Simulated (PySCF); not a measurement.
Constitutional and geometric isomers with formula C3H7N. All species are isolated molecules in the gas phase. One relaxed conformer stands for each flexible species; it need not be the lowest. Strings in code marks are SMILES.

All values below come from PBE-D3(BJ)/def2-TZVP // PBE0-D4/def2-TZVP (PySCF). All candidates: neutral, multiplicity 1. Excitations are Tamm–Dancoff values on a coarser integration grid. The basis has no diffuse functions, so Rydberg states are missing or too high.

| Quantity | Result |
|---|---|
| brightest of the four lowest singlets (TDA) | 6.77 eV |
| T1 excitation (TDA) | 4.12 eV |
| S1 excitation (TDA) | 4.88 eV |

Problem. Say which member has these values.
(A) `C=CNC` (C–C–N–C torsion 152°)
(B) `C=NCC` (C–N–C–C torsion 122°)
(C) `C/C=C\N`
(D) `C/C=C/N`

Solution. C, `C/C=C\N`. The others give `C=NCC` (C–N–C–C torsion 122°): 7.28 eV, 3.97 eV, 4.83 eV; `C=CNC` (C–C–N–C torsion 152°): 6.08 eV, 3.93 eV, 5.21 eV; `C/C=C/N`: 6.65 eV, 4.05 eV, 5.09 eV
